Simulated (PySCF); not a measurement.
Isomers of C2H4Si. All species are isolated molecules in the gas phase. Strings in code marks are SMILES.

The numbers are results of PBE-D3(BJ)/def2-TZVP // ωB97X-D3(BJ)/def2-TZVP (PySCF 2.14.0), not measurements. Excitations are Tamm–Dancoff values on a coarser integration grid. The basis has no diffuse functions, so Rydberg states are missing or too high.

```csv
species,HOMO (eV),S1–T1 gap (TDA) (eV),T1 excitation (TDA) (eV)
`C#C[SiH3]`,-7.11,–,–
`C1=C[SiH2]1`,-6.38,___,4.61
`[SiH]1=CC1`,-5.09,1.76,2.22
`C(=[SiH2])=C`,___,1.09,2.61
```

**Question.** What belongs in the gaps?

**Answer.** 
- `C1=C[SiH2]1`, S1–T1 gap (TDA) (eV): 0.73
- `C(=[SiH2])=C`, HOMO (eV): -5.34
